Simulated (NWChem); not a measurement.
```
                    SMILES         formula  geometry optimised at
-  -----------------------  --------------  ---------------------
A             Br[C@H](Cl)C        C2H4BrCl          PBE0/def2-SVP
B    [CH3][Ga]([CH3])[CH3]          C3H9Ga          PBE0/def2-SVP
C  [CH3][W](=[O])([F])=[S]         CH3FOSW          PBE0/def2-SVP
D            [Pb]([Br])[I]  PbIBr, singlet    PBE-D3(BJ)/def2-SVP
```

**Question.** Rank by dipole moment, lowest first, as NWChem gives it at MN15-L/def2-SVP; def2 core potentials past Kr.

**Answer.** B (0.00 D), A (2.04 D), C (2.77 D), D (4.17 D)
